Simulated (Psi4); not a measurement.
Intended: OSe (SMILES O=[Se]), triplet, geometry from GFN2-xTB, CAM-B3LYP/def2-SVP (Psi4).

The Psi4 input:
```
memory 2 GB

molecule {
0 3
  O    -0.00000000   -0.00000000   -1.29850896
  Se    0.00000000    0.00000000    0.30553152
symmetry d2h
}

set basis def2-svp
set reference uks

energy('cam-b3lyp')
print_variables()
```

The log (banner, timings and long lists left out):

```
Traceback (most recent call last):
  File "psi4", line 375, in <module>
  File "<string>", line 15, in <module>
  File "site-packages/psi4/driver/molutil.py", line 288, in geometry

RuntimeError:
Fatal Error: User specified point group (D2h) is not a subgroup of the highest detected point group (C2v(Z)). If this is because the symmetry increased, try to start the calculation again from the last geometry, after checking any symmetry-dependent input, such as DOCC.
The most recent 5 function calls were:

psi::PsiException::PsiException(std::__cxx11::basic_string<char, std::char_traits<char>, std::allocator<char> >, char const*, int)
psi::Molecule::update_geometry()

Printing out the relevant lines from the Psithon --> Python processed input file:
    from psi4.driver.wrapper_database import database, db, DB_RGT, DB_RXN
    from psi4.driver.wrapper_autofrag import auto_fragments
    psi4_io = core.IOManager.shared_object()
    core.set_memory_bytes(2000000000)

--> geometry("""
    0 3
      O    -0.00000000   -0.00000000   -1.29850896
      Se    0.00000000    0.00000000    0.30553152
    symmetry d2h
    """)

!----------------------------------------------------------------------------------!
!                                                                                  !
! Fatal Error: User specified point group (D2h) is not a subgroup of the highest   !
!     detected point group (C2v(Z)). If this is because the symmetry increased,    !
!     try to start the calculation again from the last geometry, after checking    !
!     any symmetry-dependent input, such as DOCC.                                  !
! The most recent 5 function calls were:                                           !
! psi::PsiException::PsiException(std::__cxx11::basic_string<char,                 !
!     std::char_traits<char>, std::allocator<char> >, char const*, int)            !
! psi::Molecule::update_geometry()                                                 !
!                                                                                  !
!----------------------------------------------------------------------------------!
```

Task: What went wrong, and how is it mended?

Result: A point group was forced that the molecule lacks. The program stops before any SCF cycle: `Fatal Error: User specified point group (D2h) is not a subgroup of the highest`. Mend: drop the line.
```diff
-symmetry d2h
 }
```
The mended run converges to -2476.45689 Eh.
